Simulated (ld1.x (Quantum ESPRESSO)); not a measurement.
# LDA (PZ) RRKJ dataset for Cl (Z = 17), scalar-relativistic all-electron reference.

The input file (ld1.x (Quantum ESPRESSO) 7.5):

```
&input
   title='Cl', zed=17., rel=1, dft='PZ', iswitch=3,
   config='[Ne] 3s2 3p4 3d-2',
   nld=3, rlderiv=1.30, eminld=-4.0, emaxld=5.0, deld=0.02
 /
 &inputp
   pseudotype=2, tm=.false., rho0=0.02, lloc=0,
   nlcc=.false.,
   file_pseudopw='Cl.UPF', file_wfcaegen='ae.wfc', file_wfcncgen='nc.wfc', file_beta='beta', file_chi='chi'
 /
3
3P  2  1   4.00   0.00  1.20  1.20  0.0
3D  3  2  -2.00  -0.10  1.20  1.20  0.0
3S  1  0   2.00   0.00  1.10  1.10  0.0
 &test
   configts(1)='3s2 3p4'
 /
```

Command:

```bash
ld1.x < Cl.in > Cl.out
```

Output (shortened: banner, matrices, multipoles, cross overlaps and the repeated all-electron block are left out):

```
Program LD1 v.7.5
     --------------------------- All-electron run ----------------------------

     Cl
     scalar relativistic calculation

     atomic number is 17.00
     dft =PZ   lsd =0 sic =0 latt =0  beta=0.20 tr2=1.0E-14
     Exchange-correlation= PZ
                           (   1   1   0   0   0   0   0)
     mesh =1157 r(mesh) = 101.16842 a.u. xmin = -7.00 dx = 0.01250
     1 Ry =  13.60569312 eV, c = 137.03599908

     n l     nl                  e(Ry)          e(Ha)          e(eV)
     1 0     1S 1( 2.00)      -202.4911      -101.2455     -2755.0317
     2 0     2S 1( 2.00)       -19.4423        -9.7211      -264.5255
     2 1     2P 1( 6.00)       -15.0279        -7.5139      -204.4644
     3 0     3S 1( 2.00)        -2.3565        -1.1783       -32.0619
     3 1     3P 1( 4.00)        -1.4341        -0.7170       -19.5116

     final scf error:  4.3E-15 reached in  26 iterations

     Etot =    -919.204028 Ry,    -459.602014 Ha,  -12506.407922 eV

     Ekin =     922.688879 Ry,     461.344439 Ha,   12553.821734 eV
     Encl =   -2180.903545 Ry,   -1090.451773 Ha,  -29672.704369 eV
     Eh   =     391.702473 Ry,     195.851237 Ha,    5329.383644 eV
     Exc  =     -52.691835 Ry,     -26.345917 Ha,    -716.908931 eV

     normalization and overlap integrals

     s(1S/1S) =  1.000000  <r> =   0.0912  <r2> =    0.0112  r(max) =   0.0596
     s(2S/2S) =  1.000000  <r> =   0.4458  <r2> =    0.2362  r(max) =   0.3649
     s(2P/2P) =  1.000000  <r> =   0.4075  <r2> =    0.2070  r(max) =   0.3025
     s(3S/3S) =  1.000000  <r> =   1.4901  <r2> =    2.5703  r(max) =   1.2577
     s(3P/3P) =  1.000000  <r> =   1.7058  <r2> =    3.4410  r(max) =   1.3900

     ------------------------ End of All-electron run ------------------------

     --------------------- Generating NC pseudopotential ---------------------

      Generating local pot.: lloc=0, matching radius rcloc =   1.1000

      Wfc   3P  rcut= 1.211  Estimated cut-off energy=      117.07 Ry
      This function has    0 nodes for 0 < r <    1.211

      Wfc   3D  rcut= 1.211  Estimated cut-off energy=      154.77 Ry
      This function has    0 nodes for 0 < r <    1.211

     ------------------- End of pseudopotential generation -------------------

     Computing logarithmic derivative in   1.29765
     Computing logarithmic derivative in   1.29765
     Computing the partial wave expansion
       no projector for channel:   0
     R is outside the sphere for l=    1 j= 0.00
     R is outside the sphere for l=    2 j= 0.00

     ---------------------- Testing the pseudopotential ----------------------

     Cl
     scalar relativistic calculation

     atomic number is 17.00   valence charge is  7.00
     dft =PZ   lsd =0 sic =0 latt =0  beta=0.20 tr2=1.0E-14
     mesh =1157 r(mesh) = 101.16842 xmin = -7.00 dx = 0.01250

     n l     nl             e AE (Ry)        e PS (Ry)    De AE-PS (Ry)
     1 0     3S   1( 2.00)       -2.35650       -2.35651        0.00001
     2 1     3P   1( 4.00)       -1.43407       -1.43408        0.00000

     eps = 3.3E-15  iter =  6

     Etot =    -919.204028 Ry,    -459.602014 Ha,  -12506.407922 eV
     Etotps =   -28.814739 Ry,     -14.407369 Ha,    -392.044491 eV

     Ekin =      10.069990 Ry,       5.034995 Ha,     137.009191 eV
     Encl =     -52.606265 Ry,     -26.303133 Ha,    -715.744702 eV
     Ehrt =      19.827753 Ry,       9.913876 Ha,     269.770321 eV
     Ecxc =      -4.765370 Ry,      -2.382685 Ha,     -64.836158 eV
     Epseu=      -1.340846 Ry,      -0.670423 Ha,     -18.243143 eV

     ---------------------- End of pseudopotential test ----------------------
```

Generation and configuration tests took about 0.87 s on one core of a shared server CPU.
